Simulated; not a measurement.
Which is lower?

The two ends of one reaction step of CH7FGeO, singlet (PBE0-D4/def2-TZVP).

A:

| atom | x (Å) | y (Å) | z (Å) |
| --- | --- | --- | --- |
| Ge1 | -0.8107 | 0.5554 | -0.3354 |
| F2 | 1.4823 | -2.2044 | -0.2204 |
| H3 | -2.1231 | -0.2512 | -0.3221 |
| H4 | -1.0571 | 1.9562 | -0.9266 |
| C5 | 0.1320 | 0.5526 | 1.3492 |
| H6 | 1.1027 | -1.5183 | -0.7569 |
| O7 | 0.3363 | -0.2905 | -1.4578 |
| H8 | -0.5008 | 0.9558 | 2.1411 |
| H9 | 0.4158 | -0.4710 | 1.5969 |
| H10 | 1.0339 | 1.1599 | 1.2702 |
| H11 | -0.0115 | -0.4446 | -2.3383 |

B:

```tsv
atom	x (Å)	y (Å)	z (Å)
Ge1	-1.2269	-0.2328	0.2734
F2	-0.4888	-1.5520	-0.6432
H3	-2.3270	-0.9276	1.0927
H4	-1.8187	0.6986	-0.7944
C5	0.1871	0.5519	1.3279
H6	1.0393	-0.7516	-1.5182
O7	1.5939	0.0221	-1.6805
H8	-0.1953	1.4059	1.8904
H9	0.5838	-0.1829	2.0289
H10	0.9804	0.8825	0.6569
H11	1.6720	0.0860	-2.6340
```

Basis: def2-TZVPP; cores frozen in the correlated methods. Filled d shells of the heavier atoms are correlated. The def2 sets are not built for correlating such inner shells, so the correlated values are less sure here. B3LYP uses VWN-RPA correlation.

Q: Which structure is lower at CCSD(T), and by how much? (To be estimated.)

A: Computed: B, by 13.1 kJ/mol (electronic energy, against the other). By their contacts, A is a complex of CH₆GeO ([CH3][GeH2][OH]) + HF and B is a complex of CH₅FGe ([CH3][GeH2][F]) + H₂O.

All methods give the same order:

```json
{"method": "SPW92", "E(B) − E(A) (kJ/mol)": "-1.0"}
{"method": "PBE-D4", "E(B) − E(A) (kJ/mol)": "-12.0"}
{"method": "BLYP-D4", "E(B) − E(A) (kJ/mol)": "-16.0"}
{"method": "r2SCAN-D4", "E(B) − E(A) (kJ/mol)": "-15.9"}
{"method": "B97M-V", "E(B) − E(A) (kJ/mol)": "-22.6"}
{"method": "PBE0-D4", "E(B) − E(A) (kJ/mol)": "-12.0"}
{"method": "B3LYP-D4", "E(B) − E(A) (kJ/mol)": "-15.7"}
{"method": "r2SCAN0-D4", "E(B) − E(A) (kJ/mol)": "-14.5"}
{"method": "BHLYP-D4", "E(B) − E(A) (kJ/mol)": "-17.3"}
{"method": "CAM-B3LYP-D4", "E(B) − E(A) (kJ/mol)": "-15.5"}
{"method": "wB97X-V", "E(B) − E(A) (kJ/mol)": "-17.1"}
{"method": "wB97M-V", "E(B) − E(A) (kJ/mol)": "-17.1"}
{"method": "B2PLYP", "E(B) − E(A) (kJ/mol)": "-15.4"}
{"method": "PBE-QIDH", "E(B) − E(A) (kJ/mol)": "-11.4"}
{"method": "RPA on PBE", "E(B) − E(A) (kJ/mol)": "-15.2"}
{"method": "HF", "E(B) − E(A) (kJ/mol)": "-26.1"}
{"method": "MP2", "E(B) − E(A) (kJ/mol)": "-10.2"}
{"method": "CCSD", "E(B) − E(A) (kJ/mol)": "-14.7"}
{"method": "CCSD(T)", "E(B) − E(A) (kJ/mol)": "-13.1"}
```

T1 diagnostic: at most 0.011.

Labels in which every atom is bracketed show which atoms are joined, not bond orders.

For scale, one of the runs: CCSD(T)/def2-TZVPP, 239 basis functions, launched by `dft run in.yaml --threads 8 --pin off --events-out ev --progress --plain --max-ram 19148MiB`. Time: 22 s of wall clock on 8 CPU threads of an Intel Xeon 6975P-C; the host was shared. Peak host memory: 5.2 GiB.
